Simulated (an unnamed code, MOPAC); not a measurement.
(HSiO1.5)12 cage, 6-membered prism, neutral singlet in the gas phase. 

Cartesian coordinates (Å):
```xyz
42

Si     3.1008     0.0993     1.6287
Si     1.7522     2.9792     1.5275
Si    -1.4224     2.5095     1.5685
Si    -3.1004    -0.0992     1.6292
Si    -1.7519    -2.9792     1.5277
Si     1.4225    -2.5096     1.5682
Si     3.4521     0.0205    -1.5324
Si     1.6328     2.6355    -1.6334
Si    -1.4737     2.5019    -1.5610
Si    -3.4524    -0.0203    -1.5319
Si    -1.6331    -2.6356    -1.6333
Si     1.4734    -2.5020    -1.5613
O      2.6404     1.6500     1.9701
O      1.7596    -0.8850     1.7149
O      3.7517     0.0031     0.1022
O      0.1660     2.7493     1.9524
O      1.8834     3.2456    -0.1074
O     -1.7590     0.8848     1.7155
O     -1.7360     2.9969     0.0072
O     -2.6404    -1.6501     1.9700
O     -3.7516    -0.0022     0.1028
O     -0.1658    -2.7490     1.9528
O     -1.8828    -3.2458    -0.1073
O      1.7353    -2.9973     0.0069
O      2.7292     1.4461    -1.9723
O      2.4724    -1.2474    -1.9569
O      0.1017     1.9873    -1.7192
O     -2.4727     1.2475    -1.9571
O     -2.7295    -1.4461    -1.9713
O     -0.1019    -1.9875    -1.7199
H      4.1397    -0.3104     2.6061
H      2.2858     4.1588     2.2477
H     -2.2697     3.3156     2.4839
H     -4.1392     0.3104     2.6069
H     -2.2855    -4.1588     2.2479
H      2.2700    -3.3158     2.4834
H      4.7406    -0.0945    -2.2543
H      1.8118     3.7363    -2.6125
H     -1.7546     3.6491    -2.4613
H     -4.7410     0.0944    -2.2536
H     -1.8127    -3.7363    -2.6124
H      1.7548    -3.6490    -2.4617
```
Charge 0, multiplicity 1.

All levels are single points at this geometry (PBE-D3(BJ)/def2-SVP); Pople sets use spherical d functions. Orbital energies aren't observables, and empty levels follow the basis.

```
level                           HOMO (eV)  LUMO (eV)  gap (eV)  dipole (D)  vertical IE, Delta-SCF (eV)
------------------------------  ---------  ---------  --------  ----------  ---------------------------
PBE-D3(BJ)/def2-SVP in unnamed      -7.30      -0.18      7.12        0.01                         8.99
PBE0-D3(BJ)/def2-SVP in unnamed     -9.01       0.75      9.77        0.00                        10.20
AM1 in MOPAC                       -10.64       0.93     11.57        0.00                            –
PM3 in MOPAC                        -7.13       2.61      9.74        0.00                            –
PM6 in MOPAC                       -11.22       0.15     11.37        0.01                            –
PM7 in MOPAC                       -10.49       0.40     10.90        0.01                            –
```

The unnamed code is a quantum-chemistry and plane-wave program.
